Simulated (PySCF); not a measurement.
# `[CH3][Zr]([CH3])([CH3])[CH3]`, C$_{4}$H$_{12}$Zr: shieldings with and without spin–orbit coupling

Bonds: Zr1-C2, Zr1-C6, Zr1-C10, Zr1-C14. C2 carries H3, H4, H5; C6 carries H7, H8, H9; C10 carries H11, H12, H13; C14 carries H15, H16, H17.

Level of theory for the GIAO shieldings: PBE0/pcSseg-1 (x2c-TZVPall-2c with s functions decontracted on Zr), isolated molecule, finite nuclei, structure from PBE0-D3(BJ)/def2-SVP (PySCF 2.14 with density-fitted X2C routines).

Equivalent atoms are averaged.

Isotropic shieldings, spin-free X2C:
```
                                    atoms  σ (ppm)
                                      Zr1     -996
                            C2/C6/C10/C14    139.7
H3/H4/H5/H7/H8/H9/H11/H12/H13/H15/H16/H17    30.23
```

(1) Give the shieldings of the two-component calculation and the changes.

(2) How much does spin–orbit coupling lower the total energy, and what happens to the HOMO–LUMO gap?

Answers

(1) 
| atoms | place against the nearest atom past Zn | spin change | σ, full (ppm) |
| --- | --- | --- | --- |
| Zr1 | itself | +370 | -626 |
| C2/C6/C10/C14 | bonded | -9.9 | 129.8 |
| H3/H4/H5/H7/H8/H9/H11/H12/H13/H15/H16/H17 | 2 bonds away | +0.10 | 30.33 |

Spin change: spin–orbit X2C less spin-free X2C; at a heavy nucleus it also holds the spin-dependent field terms, which shield all compounds of the element alike (a few ppm at F already). Among H and C the largest spin change is at C2/C6/C10/C14 (bonded): deshielded by 9.9 ppm, so its chemical shift rises against a spin-free estimate.

(2) With screened-nuclear spin–orbit coupling the energy falls by 5.2 eV, nearly all of it in the cores of the heavy atoms; the gap goes from 6.66 to 6.65 eV.

Of two timed runs behind this (inputs of 17 atoms), the shorter took 53 s of wall time and the longer 4 min, on one thread of Arm Neoverse V2. The hosts were shared, so the times are rough.
